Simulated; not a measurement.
An input meant for [CpRu(CO)2]2 bridged (C₁₄H₁₀O₄Ru₂) (charge 0, singlet).

```yaml
crystal:
  periodic: [false, false, false]
  atoms:
    - {symbol: Ru, position_ang: [0.264178, -0.510002, 1.230062]}
    - {symbol: C, position_ang: [-1.167387, -1.672662, 1.168830]}
    - {symbol: O, position_ang: [-2.066166, -2.421427, 1.158589]}
    - {symbol: C, position_ang: [-0.882692, 1.050113, 0.623606]}
    - {symbol: O, position_ang: [-1.579720, 1.879368, 1.117777]}
    - {symbol: Ru, position_ang: [-0.263618, 0.508905, -1.230585]}
    - {symbol: C, position_ang: [1.165843, 1.674212, -1.168173]}
    - {symbol: O, position_ang: [2.063907, 2.423792, -1.157813]}
    - {symbol: C, position_ang: [0.884515, -1.051106, -0.624450]}
    - {symbol: O, position_ang: [1.583223, -1.879148, -1.118108]}
    - {symbol: C, position_ang: [2.187510, 0.565381, 1.963548]}
    - {symbol: C, position_ang: [2.420081, -0.852621, 1.997599]}
    - {symbol: C, position_ang: [1.475099, -1.432143, 2.896537]}
    - {symbol: C, position_ang: [0.669512, -0.358601, 3.452343]}
    - {symbol: C, position_ang: [1.127256, 0.867737, 2.885429]}
    - {symbol: C, position_ang: [-0.683476, 0.441145, -3.450343]}
    - {symbol: C, position_ang: [-1.072912, -0.832115, -2.937773]}
    - {symbol: C, position_ang: [-2.139686, -0.625530, -1.996842]}
    - {symbol: C, position_ang: [-2.444494, 0.778655, -1.966364]}
    - {symbol: C, position_ang: [-1.539496, 1.446453, -2.844223]}
    - {symbol: H, position_ang: [2.740657, 1.294059, 1.358811]}
    - {symbol: H, position_ang: [3.160617, -1.399030, 1.401363]}
    - {symbol: H, position_ang: [1.393571, -2.495176, 3.153254]}
    - {symbol: H, position_ang: [-0.126492, -0.470944, 4.197950]}
    - {symbol: H, position_ang: [0.710196, 1.862391, 3.083728]}
    - {symbol: H, position_ang: [0.099049, 0.627683, -4.195496]}
    - {symbol: H, position_ang: [-0.607073, -1.794070, -3.183019]}
    - {symbol: H, position_ang: [-2.650424, -1.407188, -1.421693]}
    - {symbol: H, position_ang: [-3.206895, 1.259227, -1.341592]}
    - {symbol: H, position_ang: [-1.514684, 2.522645, -3.052941]}
basis:
  gaussian: {orbitals: def2-SVP}
magnetization: {spin_polarized: true, initial_magnetization: 4}
hamiltonian: {xc: {name: r2SCAN0}}
scf: {lower_state_search: light}
output: {forces: true}
```

```sh
$ dft run in.yaml --threads 2 --pin off --events-out ev --progress --plain --max-ram 31744MiB --backend cuda --devices 0, --max-vram 18GiB
```

Output, abridged:

```
Functional definition: r2SCAN0
3722 factors; integrals over basis functions are off by at most 1.4e-3 eV
mean field evaluation 1: about -27984.0510 eV, gradient 5.4e1 eV
mean field evaluation 2: about -27956.8035 eV, gradient 9.8e1 eV
mean field evaluation 4: about -27996.4544 eV, gradient 1.7e1 eV
mean field evaluation 8: about -27997.6408 eV, gradient 9.0e-1 eV
mean field evaluation 16: about -27998.8298 eV, gradient 7.0e-2 eV
mean field evaluation 32: about -27998.8537 eV, gradient 7.1e-1 eV
mean field evaluation 64: about -27998.8556 eV, gradient 3.5e-2 eV
mean field -27998.85874418 eV, -1028.9390805405 hartree, gradient 1.6e-7 eV, S^2 6.046667; 7 other end points of the search recorded, 0 dependent functions left out
reference -27998.85876702 eV, -1028.9390813798 hartree; 81, 77 occupied and 283, 287 virtual orbitals, 3722 factors
Total energy: -27998.85876702 eV, -1028.9390813798 hartree
Atom 0 at     0.264178    -0.510002     1.230062 Å, force     0.073476     2.330374    -1.316879 eV/Å
Atom 1 at    -1.167387    -1.672662     1.168830 Å, force    -3.676465    -3.160970     1.408330 eV/Å
Atom 2 at    -2.066166    -2.421427     1.158589 Å, force     1.936092     1.631333    -0.514199 eV/Å
Atom 3 at    -0.882692     1.050113     0.623606 Å, force    -1.247073     1.507492     0.881377 eV/Å
Atom 4 at    -1.579720     1.879368     1.117777 Å, force     1.295130    -1.549892    -0.916401 eV/Å
Atom 5 at    -0.263618     0.508905    -1.230585 Å, force    -1.288547    -0.907001     2.142803 eV/Å
Atom 6 at     1.165843     1.674212    -1.168173 Å, force     3.045934     3.853886    -0.942230 eV/Å
Atom 7 at     2.063907     2.423792    -1.157813 Å, force    -1.702848    -1.916576     0.328440 eV/Å
Atom 8 at     0.884515    -1.051106    -0.624450 Å, force     2.757141    -3.240671    -1.947661 eV/Å
Atom 9 at     1.583223    -1.879148    -1.118108 Å, force    -1.441386     1.701312     1.011549 eV/Å
Atom 10 at     2.187510     0.565381     1.963548 Å, force     0.872215    -0.379965     0.695725 eV/Å
Atom 11 at     2.420081    -0.852621     1.997599 Å, force     0.001843     0.630743    -0.002079 eV/Å
Atom 12 at     1.475099    -1.432143     2.896537 Å, force    -0.406447     0.378060     0.850533 eV/Å
Atom 13 at     0.669512    -0.358601     3.452343 Å, force     0.990317    -0.490398     0.848237 eV/Å
Atom 14 at     1.127256     0.867737     2.885429 Å, force    -0.252476    -0.670203    -0.293639 eV/Å
Atom 15 at    -0.683476     0.441145    -3.450343 Å, force    -0.506989     0.845365    -0.092356 eV/Å
Atom 16 at    -1.072912    -0.832115    -2.937773 Å, force    -0.581314    -0.030916     0.333190 eV/Å
Atom 17 at    -2.139686    -0.625530    -1.996842 Å, force    -0.200767    -0.337016    -1.061831 eV/Å
Atom 18 at    -2.444494     0.778655    -1.966364 Å, force     0.769199     0.109769    -0.121184 eV/Å
Atom 19 at    -1.539496     1.446453    -2.844223 Å, force    -0.419646    -0.324745    -1.301827 eV/Å
Atom 20 at     2.740657     1.294059     1.358811 Å, force    -0.240531    -0.273037     0.174492 eV/Å
Atom 21 at     3.160617    -1.399030     1.401363 Å, force    -0.287317     0.217229     0.203030 eV/Å
Atom 22 at     1.393571    -2.495176     3.153254 Å, force     0.055027     0.415146    -0.077045 eV/Å
Atom 23 at    -0.126492    -0.470944     4.197950 Å, force     0.320299     0.060063    -0.303475 eV/Å
Atom 24 at     0.710196     1.862391     3.083728 Å, force     0.132074    -0.362161    -0.093128 eV/Å
Atom 25 at     0.099049     0.627683    -4.195496 Å, force    -0.325331    -0.078045     0.261176 eV/Å
Atom 26 at    -0.607073    -1.794070    -3.183019 Å, force    -0.169947     0.358360     0.121152 eV/Å
Atom 27 at    -2.650424    -1.407188    -1.421693 Å, force     0.224996     0.288077    -0.165511 eV/Å
Atom 28 at    -3.206895     1.259227    -1.341592 Å, force     0.294078    -0.170641    -0.207622 eV/Å
Atom 29 at    -1.514684     2.522645    -3.052941 Å, force    -0.020734    -0.434971     0.097032 eV/Å
Dipole moment:     0.013409    -0.016460    -0.013084 e Å
```

In this input the spin is set far too high (4 unpaired electrons typed, 0 in the singlet as meant). The run converged. The result belongs to that input, not to the species as meant.

In the def2 sets Ru takes a core potential; there is no spin–orbit coupling.

Time and hardware: the run behind this (30 atoms in its input) needed 31 s (wall time) on one NVIDIA H100 GPU, with 2 threads of AMD EPYC 7R13. The host and GPU were shared with other jobs. The program was a development build.
